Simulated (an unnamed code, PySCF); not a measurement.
C₂H₄FNOSi, SMILES O=C=N[SiH2]CF. Atoms are numbered in the order given.

```xyz
10

O      2.8807    -1.2033    -0.4424
C      1.9481    -0.5599    -0.1461
N      0.9978     0.0993     0.1708
Si    -0.4157     1.0317     0.4817
C     -1.9451    -0.0817     0.3470
F     -2.0734    -0.5455    -0.9564
H     -0.3409     1.5845     1.8622
H     -0.5018     2.1276    -0.5176
H     -1.8677    -0.9451     1.0330
H     -2.8573     0.4794     0.6251
```

Geometry: B3LYP-D3(BJ)/def2-SVP. This is a generated structure with no PubChem entry under its InChIKey; it may be hypothetical. The values are those of a single conformer.

Vertical ionisation energy (IE) and electron affinity (EA) in eV. Rows of orbital energies are one-electron estimates. Where ΔSCF, EOM or ADC give a negative EA the extra electron is unbound and the value depends on the basis.

| level | IE | EA |
|---|---|---|
| −ε(HOMO), −ε(LUMO), r2SCAN/def2-TZVP (PySCF) | 7.38 | 0.33 |
| −ε(HOMO), −ε(LUMO), PBE/def2-TZVP (PySCF) | 7.07 | 0.72 |
| ΔSCF, CAM-B3LYP/def2-TZVPD (unnamed code), final states of multiplicity 2 and 2 | 10.78 | -0.94 |
| ΔSCF, PBE/def2-TZVPD (unnamed code), final states of multiplicity 2 and 2 | 9.99 | -0.71 |

**Question.** What vertical singlet–triplet gap does ΔSCF give with CAM-B3LYP/def2-TZVPD (unnamed code) and with PBE/def2-TZVPD (unnamed code)? (An estimate is asked for; the answer gives what the named calculation found.)

**Answer.** 6.65 and 6.05 eV (triplet above singlet where positive).
